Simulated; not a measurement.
An input meant for SeH2 (H2Se) (charge 0, singlet; atoms displaced at random, 0.15 Å in each coordinate).

```yaml
crystal:
  periodic: [true, true, true]
  atoms:
    - {symbol: Se, position_ang: [0.195538, -0.077592, -0.601041]}
    - {symbol: H, position_ang: [1.086156, 0.422974, 0.539443]}
    - {symbol: H, position_ang: [-1.003376, 0.033369, 0.345738]}
basis:
  gaussian: {orbitals: def2-mTZVP, nuclear_model: gaussian}
hamiltonian: {xc: {name: RPBE}}
scf: {omitted_lower_state_checks: [starts]}
```

```sh
$ dft run in.yaml --threads 2 --pin off --events-out ev --progress --plain --max-ram 4352MiB
```

Shortened log:

```
Error: YAML parse error: error: line 2 column 3: crystal: missing field `lattice` (a structure is typed as `lattice` and `atoms`, a molecule's as `atoms` in Å alone, or read from a run's directory, `checkpoint`)
 --> <input>:2:3
1 | crystal:
2 |   periodic: [true, true, true]
3 |   atoms:
4 |     - {symbol: Se, position_ang: [0.195538, -0.077592, -0.601041]}
```

Problem. Something in this input is off. What?

Solution. The species is marked periodic without a cell. The input was rejected before any iteration.

The run behind this (3 atoms in its input) lasted 0.05 s of wall time on 2 threads of Arm Neoverse N1. The host was shared, so the time is rough. The program was a development build.
